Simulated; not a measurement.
Species: Sg I. Configuration: [Rn] 5f14 6d3.75 7s2 7p0.25 (fractional occupations, a model configuration). Calculated with a radial shooting solver on a logarithmic mesh with Libxc functionals: scalar-relativistic Kohn-Sham, PBE, spin-polarised, spherical densities, point nucleus; open shells are filled with parallel spins first (spin-orbit coupling, left out, can overturn this in heavy ions).

Radial electron density D(r) = 4 pi r^2 rho(r):

r (bohr),D(r) (e/bohr),spin D(r)
0.002112,101.0,-0.0000361
0.002932,127.5,-0.0000597
0.004102,150.8,-0.000112
0.005695,162.2,-0.000228
0.007969,157.3,-0.000480
0.01106,142.5,-0.000877
0.01548,140.6,-0.00101
0.02166,173.2,0.00141
0.03007,213.7,0.0125
0.04208,205.2,0.0420
0.05841,172.7,0.0807
0.08174,201.2,0.0737
0.1135,203.5,-0.00459
0.1588,144.6,0.0211
0.2204,163.2,0.138
0.3084,119.2,0.00999
0.4282,63.28,0.170
0.5992,61.69,0.228
0.8318,38.24,-0.0862
1.164,19.40,0.930
1.616,8.572,2.01
2.261,3.470,1.67
3.139,1.550,0.778
4.392,0.4637,0.212
6.097,0.08444,0.0466
8.532,0.01086,0.00907
11.84,0.001064,0.00104

D(r) has 5 maxima, at r = 0.00612, 0.0339, 0.0983, 0.233, 0.536 bohr, and minima at 0.0135, 0.0603, 0.168, 0.456 bohr, inside which lie 1.79, 10.61, 30.24, 63.07 electrons.

Run time: the calculation behind this took 0.44 s of wall time on one thread (processor not recorded).
